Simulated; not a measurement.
Basis-set extrapolation for C2H8Si2, SMILES `C1C[SiH2][SiH2]1` (PBE0-D4/def2-TZVP geometry, frozen core). Multiplicity 1, RHF reference.

```json
{"": "HF", "def2-TZVPP": "-658.280482", "def2-QZVPP": "-658.301753"}
{"": "MP2 correlation", "def2-TZVPP": "-0.595648", "def2-QZVPP": "-0.635139"}
{"": "CCSD(T) correlation", "def2-TZVPP": "-0.679273", "def2-QZVPP": "not run"}
```

Energies in hartree. Use E(X) = E(∞) + A·exp(−7.88·√X) for Hartree–Fock and E(X) = E(∞) + B·X^(−2.97) for correlation, with X = 3 and 4, and add CCSD(T) minus MP2 of the smaller set to the MP2 limit.

**Question.** What is the CCSD(T) energy at the basis-set limit?

**Answer.** HF limit: -658.301753 + (-0.021271) × 0.13774 = -658.30468. MP2 limit: -0.635139 + (-0.039491) × 0.74074 = -0.66439. Higher-order term: -0.679273 − (-0.595648) = -0.08363. Total: -659.05270 hartree, 244.0 kJ/mol below CCSD(T)/def2-TZVPP.

Wall-clock times of runs on this molecule (12 atoms): PBE0-D4/def2-TZVPP single point, 3 s; PBE0-D4/def2-TZVP vibrational analysis, 2.7 min. They ran on 4 threads of AMD EPYC 7R13. The hosts were shared, and the program was a development build.
